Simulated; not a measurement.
One start relaxed at several levels (unnamed code in def2-TZVP with def2 ECPs; the program runs unrestricted): Mo(O)F4, multiplicity 3.

```xyz
6

Mo     0.0606    -0.0614     0.0440
O      1.1994    -0.6286     1.1151
F     -1.0891     0.6151    -1.0538
F      0.0308     1.5647     0.8048
F      1.0201    -0.3004    -1.4054
F     -1.2218    -1.1893     0.4952
```
Charge 0, spin multiplicity 3.

Bonds are judged by distance (1.2 times the sum of covalent radii, 1.32 for bridging hydrogen, 1.5 where pieces are held stiffly; atoms across a flat four-ring of two O, N, S or halogen bridges, and doubly bridged s-block atoms, are not joined).

The multiplicity alone is fixed; the levels may sit in different spatial states.

| level | first stationary point | lowering from it (kcal/mol) | final structure | point group | F–Mo bonds (Å) | Mo–O bonds (Å) | lowest mode (cm⁻¹) | rough cost (core-s, shared machine) |
|---|---|---|---|---|---|---|---|---|
| PBE | minimum | 0.0 | same bonds, five-coordinate with largest angles of 156° and 123°, trans F/F | Cs | 1.822 to 1.894 | 1.844 | 75 | 600 |
| r2SCAN | minimum | 0.0 | same bonds, five-coordinate with largest angles of 155° and 123°, trans F/F | Cs | 1.806 to 1.871 | 1.852 | 83 | 1000 |
| B3LYP (VWN5) | minimum | 0.0 | same bonds, five-coordinate with largest angles of 157° and 122°, trans F/F | Cs | 1.810 to 1.875 | 1.861 | 81 | 900 |
| PBE0 | minimum | 0.0 | same bonds, five-coordinate with largest angles of 154° and 121°, trans F/F | Cs | 1.795 to 1.858 | 1.850 | 93 | 900 |

Spin–orbit coupling is left out, which matters for heavy atoms.
PBE: At this level the state lies 61.7 kcal/mol above the end found at multiplicity 1.
PBE: At the end point <S²> = 2.00.
r2SCAN: At this level the state lies 56.1 kcal/mol above the end found at multiplicity 1.
r2SCAN, B3LYP (VWN5), PBE0: At the end point <S²> = 2.01.
B3LYP (VWN5): At this level the state lies 51.7 kcal/mol above the end found at multiplicity 1.
PBE0: At this level the state lies 51.3 kcal/mol above the end found at multiplicity 1.
